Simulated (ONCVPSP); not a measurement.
**Pseudopotential generation for Hg (Z = 80): ONCV, PBEsol, fully relativistic.**

The input file (ONCVPSP 4.0.1):

```
# ATOM AND REFERENCE CONFIGURATION
# atsym  z   nc   nv     iexc    psfile
  Hg 80.00   12    2  -116133      upf
#
#   n    l    f
    1    0    2.00
    2    0    2.00
    2    1    6.00
    3    0    2.00
    3    1    6.00
    3    2   10.00
    4    0    2.00
    4    1    6.00
    4    2   10.00
    4    3   14.00
    5    0    2.00
    5    1    6.00
    5    2   10.00
    6    0    2.00
#
# PSEUDOPOTENTIAL AND OPTIMIZATION
# lmax
    2
#
#   l,   rc,      ep,       ncon, nbas, qcut
    0    1.45    0.00    4    7    4.30
    1    1.85    0.31    5    8    3.80
    2    1.45    0.00    5    9    7.70
#
# LOCAL POTENTIAL
# lloc, lpopt,  rc(5),   dvloc0
    0    5    1.45    0.00
#
# VANDERBILT-KLEINMAN-BYLANDER PROJECTORs
# l, nproj, debl
    0    0    1.70
    1    2    3.80
    2    2    2.90
#
# MODEL CORE CHARGE
# icmod, fcfact, rcfact
    4    0.45    0.00
#
# LOG DERIVATIVE ANALYSIS
# epsh1, epsh2, depsh
   -2.00    5.00    0.02
#
# OUTPUT GRID
# rlmax, drl
    6.00    0.01
#
# TEST CONFIGURATIONS
# ncnf
    4
# nvcnf
#   n    l    f
    2
    5    2   10.00
    6    0    1.00
#
    2
    5    2   10.00
    6    0    0.00
#
    2
    5    2    9.00
    6    0    0.00
#
    2
    5    2    9.00
    6    0    2.00
#
```

Command:

```bash
oncvpspr.x < Hg.dat > Hg.out
```

The program printed (shortened: citation, most of the input echo, consistency checks and plot data are left out):

```
ONCVPSP  (Optimized Norm-Conservinng Vanderbilt PSeudopotential)
relativistic version 4.0.1

#   n    l    f        energy (Ha)
    1    0    2.00    -3.0509030D+03
    2    0    2.00    -5.4027627D+02
    2    1    6.00    -4.4676767D+02    -5.1831922D+02
    3    0    2.00    -1.2818667D+02
    3    1    6.00    -1.0246451D+02    -1.1831193D+02
    3    2   10.00    -8.2742675D+01    -8.6138538D+01
    4    0    2.00    -2.8170091D+01
    4    1    6.00    -2.0110694D+01    -2.3940812D+01
    4    2   10.00    -1.2491392D+01    -1.3205312D+01
    4    3   14.00    -3.4478912D+00    -3.6020011D+00
    5    0    2.00    -4.3345110D+00
    5    1    6.00    -2.2639765D+00    -2.9381902D+00
    5    2   10.00    -3.3730452D-01    -4.0490639D-01
    6    0    2.00    -2.5278408D-01

Reference configufation results
  iterations    26
  all-electron total energy (Ha)   -1.96567616D+04

Begin loop to  construct optimized pseudo wave functions
and semi-local pseudopoentials for all angular momenta

Calculating optimized projector #   1

 for l=   0

    Fraction of norm inside rc  0.065434
    Optimizing pswf for qcut=   4.31 a_B^-1,  ecut=   9.30 Ha

optimize: ERROR ps0norm > uunorm, code will stop
```

The run stopped because the continuity conditions at rc already need more norm inside rc than the all-electron wave has, so norm conservation cannot be met.

The run took about 0.33 s on one core of a shared server CPU.
